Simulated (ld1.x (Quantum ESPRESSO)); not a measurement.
# Pseudopotential generation for Zn: PAW, revPBE, scalar-relativistic.

Input for ld1.x (Quantum ESPRESSO) 7.5:

```
&input
   title='Zn', zed=30., rel=1, dft='REVPBE', iswitch=3,
   config='[Ar] 3d10 4s2 4p0',
   nld=3, rlderiv=1.55, eminld=-12.0, emaxld=5.0, deld=0.04
 /
 &inputp
   pseudotype=3, lpaw=.true., tm=.true., lloc=-1, rcloc=0.80,
   nlcc=.true., new_core_ps=.true., rcore=0.85,
   which_augfun='PSQ', rmatch_augfun_nc=.true.,
   file_pseudopw='Zn.UPF', file_wfcaegen='ae.wfc', file_wfcncgen='nc.wfc', file_beta='beta', file_chi='chi', file_wfcusgen='us.wfc'
 /
6
3S  1  0   2.00   0.00  0.95  1.05  0.0
4S  2  0   2.00   0.00  0.95  1.05  0.0
3P  2  1   6.00   0.00  1.25  1.40  0.0
4P  3  1   0.00   0.00  1.25  1.40  0.0
3D  3  2  10.00   0.00  0.70  0.95  0.0
3D  3  2   0.00   0.15  0.70  0.95  0.0
 &test
   configts(1)='3s2 3p6 3d10 4s2 4p0'
 /
```

Command:

```bash
ld1.x < Zn.in > Zn.out
```

Resulting log (shortened: banner, matrices, multipoles, cross overlaps and the repeated all-electron block are left out):

```
Program LD1 v.7.5
     --------------------------- All-electron run ----------------------------

     Zn
     scalar relativistic calculation

     atomic number is 30.00
     dft =REVPBE   lsd =0 sic =0 latt =0  beta=0.20 tr2=1.0E-14
     Exchange-correlation= REVPBE
                           (   1   4   4   4   0   0   0)
     mesh =1201 r(mesh) =  99.36527 a.u. xmin = -7.00 dx = 0.01250
     1 Ry =  13.60569312 eV, c = 137.03599908

     n l     nl                  e(Ry)          e(Ha)          e(eV)
     1 0     1S 1( 2.00)      -700.1802      -350.0901     -9526.4372
     2 0     2S 1( 2.00)       -85.1433       -42.5717     -1158.4341
     2 1     2P 1( 6.00)       -73.7865       -36.8933     -1003.9170
     3 0     3S 1( 2.00)        -9.5013        -4.7507      -129.2723
     3 1     3P 1( 6.00)        -6.1287        -3.0643       -83.3850
     3 2     3D 1(10.00)        -0.7406        -0.3703       -10.0768
     4 0     4S 1( 2.00)        -0.4334        -0.2167        -5.8971
     4 1     4P 1( 0.00)        -0.0800        -0.0400        -1.0882

     final scf error:  4.4E-15 reached in  27 iterations

     Etot =   -3592.347687 Ry,   -1796.173844 Ha,  -48876.380221 eV

     Ekin =    3649.557042 Ry,    1824.778521 Ha,   49654.753142 eV
     Encl =   -8656.111326 Ry,   -4328.055663 Ha, -117772.394342 eV
     Eh   =    1557.548619 Ry,     778.774309 Ha,   21191.528529 eV
     Exc  =    -143.342021 Ry,     -71.671011 Ha,   -1950.267551 eV

     normalization and overlap integrals

     s(1S/1S) =  1.000000  <r> =   0.0503  <r2> =    0.0034  r(max) =   0.0329
     s(2S/2S) =  1.000000  <r> =   0.2261  <r2> =    0.0603  r(max) =   0.1894
     s(2P/2P) =  1.000000  <r> =   0.1983  <r2> =    0.0482  r(max) =   0.1513
     s(3S/3S) =  1.000000  <r> =   0.6809  <r2> =    0.5358  r(max) =   0.5908
     s(3P/3P) =  1.000000  <r> =   0.7132  <r2> =    0.6013  r(max) =   0.5908
     s(3D/3D) =  1.000000  <r> =   0.9111  <r2> =    1.1310  r(max) =   0.5691
     s(4S/4S) =  1.000000  <r> =   2.6613  <r2> =    8.3455  r(max) =   2.0882
     s(4P/4P) =  1.000000  <r> =   4.4788  <r2> =   24.8935  r(max) =   3.1152

     ------------------------ End of All-electron run ------------------------

     --------------------- Generating PAW atomic setup --------------------

      Generating local potential from pseudized AE potential:
      Matching radius rcloc =   0.8000

      Local pseudo, rcloc= 0.798 Estimated cut-off energy=    39.08 Ry

      Computing core charge for nlcc:

       r > 0.86 : true rho core
      Core charge pseudized with two Bessel functions
      Integrated core pseudo-charge :   0.05
      Wfc-us  3S rcutus= 1.050  Estimated cut-off energy=    48.22 Ry
      Wfc-us  4S rcutus= 1.050  Estimated cut-off energy=    96.16 Ry
      Wfc-us  3P rcutus= 1.417  Estimated cut-off energy=    43.12 Ry
      Wfc-us  4P rcutus= 1.417  Estimated cut-off energy=    81.75 Ry
      Wfc-us  3D rcutus= 0.950  Estimated cut-off energy=   126.80 Ry
      Wfc-us  3D rcutus= 0.950  Estimated cut-off energy=   131.16 Ry

     Required augmentation: PSQ   radius:    1.400000

     Q pseudized with Bessel functions
     Expected ecutrho=     819.0249 due to l1=  2   l2=  2

     Estimated PAW energy = -550.172016 Ryd

     ------------------- End of pseudopotential generation -------------------

     Computing logarithmic derivative in   1.55671
     Computing logarithmic derivative in   1.55671
     Computing the partial wave expansion
     R is outside the sphere for l=    0 j= 0.00
     R is outside the sphere for l=    0 j= 0.00
     R is outside the sphere for l=    1 j= 0.00
     R is outside the sphere for l=    1 j= 0.00
     R is outside the sphere for l=    2 j= 0.00
     R is outside the sphere for l=    2 j= 0.00

     ---------------------- Testing the pseudopotential ----------------------

     Zn
     scalar relativistic calculation

     atomic number is 30.00   valence charge is 20.00
     dft = SLA  PW   REVX PBC   lsd =0 sic =0 latt =0  beta=0.20 tr2=1.0E-14
     mesh =1201 r(mesh) =  99.36527 xmin = -7.00 dx = 0.01250

     n l     nl             e AE (Ry)        e PS (Ry)    De AE-PS (Ry)
     1 0     3S   1( 2.00)       -9.50134       -9.50125       -0.00009
     2 1     3P   1( 6.00)       -6.12869       -6.12861       -0.00008
     3 2     3D   1(10.00)       -0.74063       -0.74059       -0.00005
     2 0     4S   1( 2.00)       -0.43343       -0.43342       -0.00001
     3 1     4P   1( 0.00)       -0.07998       -0.07998       -0.00000

     eps = 1.7E-15  iter = 16

     Etot =   -3592.347687 Ry,   -1796.173844 Ha,  -48876.380221 eV
     Etotps =  -550.172069 Ry,    -275.086035 Ha,   -7485.472341 eV

     Ekin =     502.305463 Ry,     251.152732 Ha,    6834.213987 eV
     Encl =   -1311.821124 Ry,    -655.910562 Ha,  -17848.235652 eV
     Ehrt =     402.685929 Ry,     201.342964 Ha,    5478.821174 eV
     Ecxc =    -143.342337 Ry,     -71.671169 Ha,   -1950.271850 eV
     (Ecc =      -0.040466 Ry,      -0.020233 Ha,      -0.550574 eV)

     ---------------------- End of pseudopotential test ----------------------
```

The ghost test of this file was not conclusive. Its overlap operator is not positive definite in a basis up to 400 Ry (lowest eigenvalue p -1.76), so the file is unfit for use: the generalised eigenproblem breaks down once the basis is large enough, and its test numbers describe a broken file.

Generation and configuration tests took about 1.9 s on one core of a shared server CPU.
